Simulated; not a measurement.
Input (RI-MP2/cc-pV(T+d)Z): A basis named .json is the Basis Set Exchange file of that set.

Input:
```yaml
crystal:
  periodic: [false, false, false]
  atoms:
    - {symbol: Si, position_ang: [0.80197483, -0.19760247, 0.60595417]}
    - {symbol: H, position_ang: [2.06331240, -0.51011346, -0.15628702]}
    - {symbol: Cl, position_ang: [-0.78182117, 0.19273812, -0.48982772]}
basis:
  gaussian:
    orbitals: cc-pV_T+d_Z.json
    fitting: {mean_field: def2-universal-jkfit, correlation: cc-pVTZ-RIFIT.json}
total_charge: 1
magnetization: {spin_polarized: true, initial_magnetization: 1}
correlation: {method: mp2, electrons: outside_noble_gas}
```

End of the output:

```
WARN dft: RAYON_NUM_THREADS=1 ignored (pool sized by the plan → 1); use --threads N
Functional definition: HF
integrals: 0.02 GiB planned
274 factors; integrals over basis functions are off by at most 1.4e0 eV
274 factors; integrals over basis functions are off by at most 7.9e-1 eV
mean field: 0.15 GiB planned
mean field evaluation 1: about -20371.9782 eV, gradient 1.9e1 eV
mean field evaluation 2: about -20373.8251 eV, gradient 9.9e0 eV
mean field evaluation 4: about -20374.3758 eV, gradient 7.7e-1 eV
mean field evaluation 8: about -20374.3908 eV, gradient 1.3e-6 eV
mean field -20374.39076168 eV, -748.7450502337 hartree, gradient 1.3e-6 eV, S^2 0.763538; 0 other end points of the search recorded, 0 dependent functions left out
10 core orbitals not correlated
reference -20374.39076168 eV, -748.7450502337 hartree; 6, 5 occupied and 76, 77 virtual orbitals, 274 factors
second order -7.05086088 eV of doubles, -0.00000000 eV of singles
Total energy: -20381.44162256 eV, -749.0041645917 hartree
```
